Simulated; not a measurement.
Molecule: GeI$_{2}$ (charge 0, triplet). The triplet is an excited state: the ground state of GeI$_{2}$ is a closed-shell singlet, and the values below are for the triplet at its own geometry. 
Coordinates optimised at B3LYP-D3(BJ)/def2-TZVP:
```
Ge
I 1 2.5639
I 1 2.5639 2 120.82
```
Charge 0, spin multiplicity 3.

Property: vertical electron affinity (to the doublet state of charge -1; a negative value means that the extra electron is unbound and the number depends on the basis; each state is the SCF solution reached for its spin), in eV. Cores are frozen in MP2, double hybrids, RPA and coupled cluster. Open shells: UHF or UKS. Spin-orbit coupling is left out. The frozen core is the preceding noble-gas configuration, with the filled d and f shells of earlier blocks. Past Kr the def2 sets carry scalar-relativistic core potentials. Anions need diffuse functions: plain sets have none, and the def2-D sets add few, on some elements no p functions. CBS marks a two-point X^-3 extrapolation of the correlation energy; Hartree-Fock from the larger set. [CCSD(T)-MP2]/basis is that difference in the basis named.

```json
[
 {"level": "SVWN5/def2-TZVPD", "program": "unnamed code", "vertical electron affinity (eV)": "3.68"},
 {"level": "B3LYP/def2-TZVPD", "program": "unnamed code", "vertical electron affinity (eV)": "3.57"},
 {"level": "BHLYP/def2-TZVPD", "program": "unnamed code", "vertical electron affinity (eV)": "3.49"},
 {"level": "CAM-B3LYP/def2-TZVPD", "program": "unnamed code", "vertical electron affinity (eV)": "3.63"},
 {"level": "wB97M-V/def2-TZVPD", "program": "unnamed code", "vertical electron affinity (eV)": "3.59"},
 {"level": "wB97X-V/def2-TZVPD", "program": "unnamed code", "vertical electron affinity (eV)": "3.60"},
 {"level": "wB97X/def2-TZVPD", "program": "unnamed code", "vertical electron affinity (eV)": "3.63"},
 {"level": "B2PLYP/def2-TZVPD", "program": "unnamed code", "vertical electron affinity (eV)": "3.46"},
 {"level": "MP2/def2-SVPD", "program": "unnamed code", "vertical electron affinity (eV)": "3.28"},
 {"level": "MP2/def2-TZVPPD", "program": "unnamed code", "vertical electron affinity (eV)": "3.35"},
 {"level": "RI-MP2/CBS(def2-TZVPPD,def2-QZVPPD)", "program": "unnamed code", "vertical electron affinity (eV)": "3.53"},
 {"level": "SCS-MP2/def2-SVPD", "program": "unnamed code", "vertical electron affinity (eV)": "3.28"},
 {"level": "SCS-MP2/def2-TZVPPD", "program": "unnamed code", "vertical electron affinity (eV)": "3.35"},
 {"level": "CCSD/def2-SVPD", "program": "unnamed code", "vertical electron affinity (eV)": "3.26"},
 {"level": "RI-MP2/CBS(def2-TZVPPD,def2-QZVPPD)+[CCSD(T)-MP2]/def2-TZVPPD", "program": "unnamed code", "vertical electron affinity (eV)": "3.53"}
]
```
